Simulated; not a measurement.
Reactions of `BB1C=NC1`.

Computed with an electronic-structure code on PBE0-D4/def2-TZVP structures; ΔE is electronic, products minus reactants. CBS: MP2 limit from def2 TZ/QZ plus the TZ coupled-cluster correction, frozen cores. This one scheme is used for every species. Functionals use def2-TZVPP. One conformer a species, not always the lowest. Close contacts that the SMILES don't draw, and that count in the energies: N···B 1.93 Å in `BB1C=NC1`; H···Al 1.99 Å in `B[NH][AlH][Cl]`; N···B 1.89 Å in `B1C=NC1`.

```csv
reaction,CCSD(T)/CBS(def2) (kJ/mol)
`BB1C=NC1` + `[NH2][AlH][Cl]` → `B[NH][AlH][Cl]` + `B1C=NC1`,-129
`BB1C=NC1` + `C[SiH2]N` → `BN[SiH2]C` + `B1C=NC1`,?
`BB1C=NC1` + `[AlH2][SiH3]` → `[BH2][AlH][SiH3]` + `B1C=NC1`,18
`BB1C=NC1` + `N[SiH2][SiH2]F` → `B[SiH](N)[SiH2]F` + `B1C=NC1`,10
`BB1C=NC1` + NH₃ → `BN` + `B1C=NC1`,?
`BB1C=NC1` + acetic acid → `BOC(C)=O` + `B1C=NC1`,-116
```

Task: Fill in the missing values. (Estimate.)

Result: the program gave: `BB1C=NC1` + `C[SiH2]N` → `BN[SiH2]C` + `B1C=NC1`: -150.1 kJ/mol; `BB1C=NC1` + NH₃ → `BN` + `B1C=NC1`: -150.7 kJ/mol.

Largest T1 diagnostic: 0.015, for `BOC(C)=O`.

Wall-clock times of runs on species here (4 to 12 atoms): PBE0-D4/def2-TZVPP single point (14 runs), 0.46 to 5 s each; PBE0-D4/def2-TZVP vibrational analysis (13 runs), 7.5 s to 3.8 min each. They ran on 2 to 4 threads of various AMD EPYC, Arm Neoverse and Intel Xeon processors (where recorded). Some hosts were shared with other jobs. The program was a development build.
